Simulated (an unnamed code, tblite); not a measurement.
Forces on Co2(CO)8 bridged (Co2C8O8) at its r2SCAN-D4/def2-SVP geometry. The state is a singlet with charge 0.

The xTB rows come from tblite. Single mean-field runs in def2-TZVP are fitted with def2-universal-jkfit. The restricted singlet is unstable towards broken spin symmetry in Hartree–Fock (as tested in another run); at PBE-D4/def2-TZVP this wasn't settled.

GFN1-xTB (tblite), largest force 2.49 eV/Å:

```xyz
18
positions Å, forces eV/Å
C     0.670    0.238    2.415    0.057    0.936    1.378
C     0.011   -2.347    1.394   -0.836   -2.270    0.570
C     2.296   -0.806    0.642    1.630   -0.074   -0.337
C     0.337   -1.021   -1.010    0.429   -0.685   -0.796
C    -1.906    0.307   -1.930   -1.949   -0.729   -1.358
C     0.768    1.309   -2.008    1.242    0.463   -1.010
C    -0.859    2.355   -0.235   -0.330    1.474    0.705
C    -1.273    0.013    0.745   -0.907    0.173    0.660
Co    0.517   -0.710    0.892    0.199    0.453   -0.084
Co   -0.512    0.715   -0.891    0.393    0.183    0.253
O     0.771    0.810    3.402   -0.098   -0.821   -1.327
O    -0.259   -3.397    1.764    0.459    1.475   -0.448
O     3.430   -0.896    0.503   -1.539    0.105    0.246
O     0.623   -1.820   -1.813   -0.379    0.914    0.949
O    -2.793    0.111   -2.628    1.256    0.371    0.933
O     1.557    1.695   -2.743   -1.114   -0.483    0.983
O    -1.102    3.404    0.155    0.328   -1.410   -0.588
O    -2.275    0.042    1.346    1.160   -0.075   -0.728
```

GFN2-xTB (tblite), largest force 1.89 eV/Å:

```
C 0.022 0.528 0.710
C -0.690 -1.716 0.377
C 0.861 -0.010 -0.205
C 0.313 -0.449 -0.540
C -1.480 -0.622 -0.992
C 0.686 0.233 -0.510
C -0.154 0.773 0.405
C -0.603 0.139 0.457
Co 0.390 0.708 -0.058
Co 0.624 0.383 0.347
O -0.077 -0.489 -0.781
O 0.291 0.896 -0.260
O -0.913 0.048 0.131
O -0.254 0.548 0.585
O 0.764 0.241 0.559
O -0.658 -0.304 0.571
O 0.177 -0.841 -0.339
O 0.703 -0.066 -0.458
```

PBE-D4/def2-TZVP (unnamed code), largest force 0.45 eV/Å:

```
C 0.014 -0.156 -0.209
C 0.043 0.165 -0.058
C -0.250 0.013 0.077
C -0.017 0.089 0.079
C 0.140 0.032 0.110
C -0.205 -0.048 0.156
C 0.059 -0.219 -0.131
C 0.106 0.009 -0.055
Co 0.086 0.067 0.039
Co 0.065 0.094 0.005
O 0.031 0.237 0.367
O -0.117 -0.397 0.126
O 0.433 -0.021 -0.070
O 0.106 -0.314 -0.311
O -0.338 -0.093 -0.255
O 0.318 0.138 -0.270
O -0.084 0.396 0.168
O -0.391 0.006 0.231
```

Wall time with 18 atoms in the input: PBE-D4/def2-TZVP single point in the unnamed code, 6 s on one NVIDIA H100 GPU, with 2 threads of AMD EPYC 7R13. The hosts and some GPUs were shared with other jobs. The unnamed code was a development build.
